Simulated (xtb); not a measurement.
Cl3Fe, charge +1, singlet, at a GFN2-xTB geometry of the parent state (such geometries of metal compounds can be far from the true shape) (a state made from the parent by changing its charge); xtb with GFN1-xTB.

Input for xtb:
```
$ xtb mol.xyz --gfn 1 --chrg 1 --uhf 0 --json

# file mol.xyz
4

Fe    -0.09061902    -0.36016981    -0.20402693
Cl     1.97242024    -0.04348847    -0.35061360
Cl    -0.67696321    -0.59021958     1.79126336
Cl    -1.15686324     1.18455599    -1.12860857
```

It wrote (shortened):

```
   ID    Z sym.   atoms
    1   26 Fe     1
    2   17 Cl     2-4

           -------------------------------------------------
          |                Calculation Setup                |
           -------------------------------------------------

           -------------------------------------------------
          |                 G F N 1 - x T B                 |
           -------------------------------------------------

          ...................................................
          :                      SETUP                      :
          :.................................................:
          :  # basis functions                  40          :
          :  # atomic orbitals                  36          :
          :  # shells                           12          :
          :  # electrons                        28          :
          :  # halogen bonds                     0          :
          :  max. iterations                   250          :
          :  Hamiltonian                  GFN1-xTB          :
          :  restarted?                      false          :
          :  GBSA solvation                  false          :
          :  PC potential                    false          :
          :  electronic temp.          300.0000000     K    :
          :  accuracy                    1.0000000          :
          :  -> integral cutoff          0.2500000E+02      :
          :  -> integral neglect         0.1000000E-07      :
          :  -> SCF convergence          0.1000000E-05 Eh   :
          :  -> wf. convergence          0.2000000E-04 e    :
          :  Broyden damping             0.4000000          :
          :  net charge                          1          :
          :  unpaired electrons                  0          :
          ...................................................

 iter      E             dE          RMSdq      gap      omega  full diag
   1     -2.9199285 -0.291993E+01  0.344E+01    0.00       0.0  T
   2     23.2840790  0.262040E+02  0.449E+01    0.00       1.0  T
   3     -9.4136775 -0.326978E+02  0.185E+01    0.02       1.0  T
   4    -15.2286080 -0.581493E+01  0.640E+00    0.00       1.0  T
   5    -14.4583589  0.770249E+00  0.757E+00    0.00       1.0  T
   6    -13.4982485  0.960110E+00  0.123E+01    0.00       1.0  T
   7    -14.5351694 -0.103692E+01  0.731E+00    0.00       1.0  T
   8    -15.2429545 -0.707785E+00  0.980E-01    0.00       1.0  T
[...]
         :: total energy             -15.234535333031 Eh    ::
[...]
        16                         -0.6227851             -16.9468
        17                         -0.6227851             -16.9468
        18                         -0.4126451             -11.2286
        19                         -0.3000990              -8.1661
        20                         -0.2999501              -8.1621
        21                         -0.2999501              -8.1621
        22                         -0.2942215              -8.0062
        23                         -0.2939619              -7.9991
        24                         -0.2939619              -7.9991
        25                         -0.2932778              -7.9805
       ...                                ...                  ...
        36                          0.2329366               6.3385
      -------------------------------------------------------------
                  HL-Gap            0.0000000 Eh            0.0000 eV
             Fermi-level           -0.6520532 Eh          -17.7433 eV

  Mulliken/CM5 charges         n(s)   n(p)   n(d)
     1Fe    0.01431  0.20624   0.345  1.011  6.630
     2Cl    0.32856  0.26459   1.891  4.792 -0.012
     3Cl    0.32856  0.26459   1.891  4.792 -0.012
     4Cl    0.32856  0.26459   1.891  4.792 -0.012

Wiberg/Mayer (AO) data.
largest (>0.10) Wiberg bond orders for each atom

 ---------------------------------------------------------------------------
     #   Z sym  total        # sym  WBO       # sym  WBO       # sym  WBO
 ---------------------------------------------------------------------------
     1  26 Fe   4.654 --     4 Cl   1.551     2 Cl   1.551     3 Cl   1.551
     2  17 Cl   1.806 --     1 Fe   1.551     4 Cl   0.127     3 Cl   0.127
     3  17 Cl   1.806 --     1 Fe   1.551     4 Cl   0.127     2 Cl   0.127
     4  17 Cl   1.806 --     1 Fe   1.551     2 Cl   0.127     3 Cl   0.127
 ---------------------------------------------------------------------------

Topologies differ in total number of bonds
Writing topology from bond orders to xtbtopo.mol

 dipole moment from electron density (au)
     X       Y       Z
   0.0028   0.0111   0.0063  total (Debye):    0.033

           -------------------------------------------------
          | TOTAL ENERGY              -15.234535333031 Eh   |
          | GRADIENT NORM               0.087955627218 Eh/α |
          | HOMO-LUMO GAP               0.000000013169 eV   |
           -------------------------------------------------

normal termination of xtb
```
